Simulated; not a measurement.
Values are calculated unless marked as measured or tabulated.
All-electron atom: Rn3+ in [Hg] 6p3 (the NIST ground configuration).

Code: a radial shooting solver on a logarithmic mesh with Libxc functionals. Model: scalar-relativistic Kohn-Sham, r2SCAN, spin-polarised, spherical densities, finite nucleus; open shells are filled with parallel spins first (spin-orbit coupling, left out, can overturn this in heavy ions); meta-GGA in the generalised Kohn-Sham scheme; Fermi nuclear charge, rms radius 5.6915 fm.

Energy parts (eV):
part                       energy
total                  -640774.00
kinetic                 734307.03
electron-nucleus      -1604630.75
Hartree                 240955.61
exchange-correlation    -11405.90

Orbitals (lengths in bohr, moments of r in powers of bohr):
orbital	occ.	eigenvalue (eV)	<r^4>
1s up	1	-98700.77	2.787e-07
1s down	1	-98700.63	2.787e-07
2s up	1	-18032.35	0.00003937
2s down	1	-18032.34	0.00003937
2p up	3	-15297.56	0.00003380
2p down	3	-15297.49	0.00003380
3s up	1	-4459.400	0.001397
3s down	1	-4459.358	0.001397
3p up	3	-3682.987	0.001598
3p down	3	-3682.930	0.001598
3d up	5	-2936.266	0.001231
3d down	5	-2936.206	0.001231
4s up	1	-1094.915	0.02948
4s down	1	-1094.799	0.02948
4p up	3	-839.6809	0.03995
4p down	3	-839.5648	0.03993
4d up	5	-557.4776	0.05220
4d down	5	-557.3441	0.05216
4f up	7	-250.4643	0.07207
4f down	7	-250.3134	0.07199
5s up	1	-236.4962	0.6263
5s down	1	-236.1494	0.6279
5p up	3	-162.0139	1.060
5p down	3	-161.7840	1.054
5d up	5	-78.5781	2.765
5d down	5	-78.1262	2.600
6s up	1	-52.7911	18.43
6s down	1	-49.4812	17.11
6p up	3	-36.1827	37.96
6p down	0	-32.1514	37.19
7s up	0	-17.1572	362.9
5f up	0	-14.4411	84.39
5f down	0	-11.4591	66.30

The highest occupied level is 6p up at -36.183 eV. The spin density at the nucleus is -45.13 e/bohr^3 (1s -3.24, 2s 1.47, 3s 2.08, 4s 1.96, 5s 8.26, 6s -55.66). For comparison, the ionisation energy in NIST's Atomic Spectra Database is 37 eV (theoretical). In exact Kohn-Sham theory the highest level is minus the ionisation energy, but local and semilocal functionals leave it too shallow, through self-interaction and a potential that decays too fast; potentials with the right tail come closer. The electron density at the nucleus is 4.092e+06 e/bohr^3 (large components only). Summed over all electrons, <r^2> = 48.38 bohr^2, which gives a Langevin (diamagnetic) susceptibility term of -38.3 x 10^-6 cm^3/mol.

Run time: the calculation behind this took 0.27 s of wall time on one thread (processor not recorded).
